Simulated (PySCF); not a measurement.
OV (SMILES [O]=[V]), quartet (typed; the unrestricted solution is spin-contaminated), geometry from GFN2-xTB (such geometries of metal compounds can be far from the true shape).

The PySCF input:
```python
from pyscf import gto, scf, solvent

mol = gto.M(
    atom='''
V    -0.000000   -0.000000   -0.393109
O     0.000000    0.000000    1.130189
''',
    basis='cc-pvdz',
    charge=0,
    spin=3,
    verbose=3,
)

mf = scf.UHF(mol)
mf = mf.PCM()
mf.with_solvent.method = 'COSMO'
mf.with_solvent.eps = 4.7113
mf.kernel()
```

Question: Estimate the <S^2> that HF/cc-pVDZ, COSMO(chloroform) in PySCF returns for this input.

Answer: 3.899

Question: Give the Mulliken (on the basis functions themselves) charges in atom order at the level HF/cc-pVDZ, COSMO(chloroform).

Answer: V1 0.50, O2 -0.50

Question: Give the HOMO energy at the level HF/cc-pVDZ, COSMO(chloroform).

Answer: -6.86 eV

These values belong to the state on which the SCF converged, which isn't shown to be the lowest.
